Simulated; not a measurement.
**Strength of the Au–Au bond: Au2 → 2 Au**

Species: Au2, singlet; Au atom, doublet. 

Shapes, held fixed at every level: PBE0-D4/def2-TZVP. Programs: an electronic-structure code. The zero-point and thermal change to 298 K, harmonic and unscaled (PBE0-D4/def2-TZVP), is +1.1 kJ/mol.

| level | kind | ΔH(298 K) (kJ/mol) | less CCSD(T)/def2-TZVPP | core time (sum over the molecules) |
| --- | --- | --- | --- | --- |
| PBE-D4/def2-TZVPP | GGA | +225.1 | +23.9 | 2.1 s |
| r2SCAN-D4/def2-TZVPP | meta-GGA | +224.5 | +23.3 | 3.9 s |
| wB97M-V/def2-TZVPP | range-separated hybrid | +185.9 | -15.3 | 8.4 s |
| wB97X-V/def2-TZVPP | range-separated hybrid | +186.2 | -15.0 | 6.2 s |
| CCSD(T)/def2-SVP | coupled cluster or CI | +187.5 | -13.7 | 3.8 s |
| CCSD/def2-TZVPP | coupled cluster or CI | +181.5 | -19.7 | – |
| CCSD(T)/def2-TZVPP | coupled cluster or CI | +201.2 | 0.0 | 13 s |

The highest level, CCSD(T)/def2-TZVPP, gives ΔH(298 K) = +201.2 kJ/mol; the levels span +181.5 to +225.1. The column of differences is taken from that level and isn't an error. No measured value is set beside it here. Open shells run unrestricted unless RO is named. For atoms past krypton def2 sets carry core potentials with scalar relativity. Correlated rows may include outer-core shells of Au, which these sets cover unevenly. Core time is wall time times threads, on shared x86 and Arm servers, and rough.

Cost: 11 timed runs behind this (inputs of 2 to 9 atoms) took 1.1 to 9.5 s of wall time each (median 4.2 s), on 2 to 4 threads of AMD EPYC 7R13 (where recorded). Among them: PBE-D4/def2-TZVPP single point, 1.1 s on 2 threads; PBE0-D4/def2-TZVP vibrational analysis, 7.5 s on 2 threads. This isn't a like-for-like benchmark. Some hosts were shared, and the program was a development build.
